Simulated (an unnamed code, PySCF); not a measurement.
Pulling on the C3–H4 bond in CH4Cd (SMILES [CH3][CdH]) (multiplicity 1 held, fragments rigid). Energies count from the point at 1.090 Å.
Geometry at that point (charge 0, multiplicity 1):
```xyz
6

Cd    -0.2807    -0.1510    -0.0414
H     -1.7499    -0.9416    -0.2582
C      1.5814     0.8509     0.2333
H      2.0312     0.5593     1.1828
H      1.4329     1.9311     0.2353
H      2.2707     0.5954    -0.5719
```

Restricted levels (R-, RO-) in cc, def2 and unpolarised 6-31G sets keep to the state of the molecule at rest. U- levels take the lowest unrestricted solution at each point, which mixes spins at long bonds. Levels need not reach the same state.

Correlated levels freeze the cores. Rows in LANL2DZ carry no dispersion term and start afresh at each structure. LANL2DZ brings its own core potentials from Na on.

Run with the unnamed code (Gaussian basis) for Hartree–Fock, density functionals and correlated methods; PySCF for LANL2DZ rows. Each number belongs to the level named beside it. In def2 rows elements past Kr take small-core potentials, without spin–orbit coupling.

One of these levels gives 147.87 kcal/mol for the energy at R = 3.489 Å. Name it.
A) R-CCSD/def2-TZVPP
B) U-HF/LANL2DZ
C) R-B3LYP/LANL2DZ
D) R-HF/def2-TZVPP

C, R-B3LYP/LANL2DZ. The others give 88.14 (U-HF/LANL2DZ), 173.80 (R-HF/def2-TZVPP), 127.07 (R-CCSD/def2-TZVPP). With the bond pulled this far, CCSD on a closed-shell reference ends too high: that is a failure of the method, not the bond's true energy.

Doubts at one or more of the structures used: a spin-contaminated determinant (U-HF/LANL2DZ); a restricted determinant that unrestricted orbitals would lower (R-HF/def2-TZVPP, R-CCSD/def2-TZVPP); other coupled-cluster roots lie near (R-CCSD/def2-TZVPP); T1 above 0.05 (R-CCSD/def2-TZVPP).

The unnamed code is a program for electronic structure.
